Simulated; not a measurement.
Ionisation ladder of berkelium, from Bk XXIII to Bk XLIV. Each ion is in the ground configuration listed by NIST, and IE = E(next ion) - E(this ion). All-electron calculation, non-relativistic Kohn-Sham, PBE, spin-polarised, spherical densities, point nucleus; open shells are filled with parallel spins first (spin-orbit coupling, left out, can overturn this in heavy ions); relativity is left out, which matters for an element this heavy. Program: a radial shooting solver on a logarithmic mesh with Libxc functionals.

species              configuration  IE, Delta-SCF (eV)  -e(HOMO) (eV)     HOMO  <r> HOMO (bohr)  IE, NIST (eV)    kind  error (eV)
Bk XXIII             [Xe] 4f14 5d7              596.52         581.33  5d down            0.716            590  theory        +6.5
Bk XXIV              [Xe] 4f14 5d6              627.02         611.74  5d down            0.710            621  theory        +6.0
Bk XXV               [Xe] 4f14 5d5              666.11         650.28    5d up            0.703            652  theory       +14.1
Bk XXVI              [Xe] 4f14 5d4              697.95         681.98    5d up            0.697            700  theory        -2.0
Bk XXVII             [Xe] 4f14 5d3              730.06         713.96    5d up            0.692            733  theory        -2.9
Bk XXVIII            [Xe] 4f14 5d2              762.38         746.19    5d up            0.686            768  theory        -5.6
Bk XXIX              [Xe] 4f14 5d1              794.89         778.61    5d up            0.681            800  theory        -5.1
Bk XXX                   [Xe] 4f14              939.52         922.62       5p            0.651            960  theory       -20.5
Bk XXXI     [Kr] 4d10 4f14 5s2 5p5              973.28         956.41  5p down            0.647           1000  theory       -26.7
Bk XXXII    [Kr] 4d10 4f14 5s2 5p4              1007.0         990.13  5p down            0.643           1040  theory       -33.0
Bk XXXIII   [Kr] 4d10 4f14 5s2 5p3              1049.4         1032.0    5p up            0.639           1080  theory       -30.6
Bk XXXIV    [Kr] 4d10 4f14 5s2 5p2              1084.0         1066.7    5p up            0.635           1200  theory      -116.0
Bk XXXV     [Kr] 4d10 4f14 5s2 5p1              1118.6         1101.3    5p up            0.631           1240  theory      -121.4
Bk XXXVI        [Kr] 4d10 4f14 5s2              1216.8         1199.1       5s            0.618           1360  theory      -143.2
Bk XXXVII       [Kr] 4d10 4f14 5s1              1255.4         1237.6    5s up            0.615           1410  theory      -154.6
Bk XXXVIII          [Kr] 4d10 4f14              1695.0         1660.1       4f            0.304           1550  theory      +145.0
Bk XXXIX            [Kr] 4d10 4f13              1765.5         1730.1  4f down            0.301           1630  theory      +135.5
Bk XL               [Kr] 4d10 4f12              1836.9         1801.0  4f down            0.299           1720  theory      +116.9
Bk XLI              [Kr] 4d10 4f11              1909.2         1872.9  4f down            0.296           1800  theory      +109.2
Bk XLII             [Kr] 4d10 4f10              1982.5         1945.7  4f down            0.294           1890  theory       +92.5
Bk XLIII             [Kr] 4d10 4f9              2056.6         2019.4  4f down            0.291           1970  theory       +86.6
Bk XLIV              [Kr] 4d10 4f8              2131.5         2093.9  4f down            0.289           2050  theory       +81.5

Reference values: NIST Atomic Spectra Database (exp. = measured, semi-emp. = semi-empirical, theory = theoretical value adopted there). The ionisation energy per charge of the ion left behind rises most, in proportion, at Bk XXXVIII ([Kr] 4d10 4f14), from 33.930 to 44.605 eV. Relativity is left out here, which matters for elements this heavy. Open shells are spherical and high-spin; term and fine-structure splittings are not resolved.

Time and hardware: 23 timed runs behind this needed 0.17 to 0.24 s of wall time each (median 0.2 s), on one thread (processor not recorded).
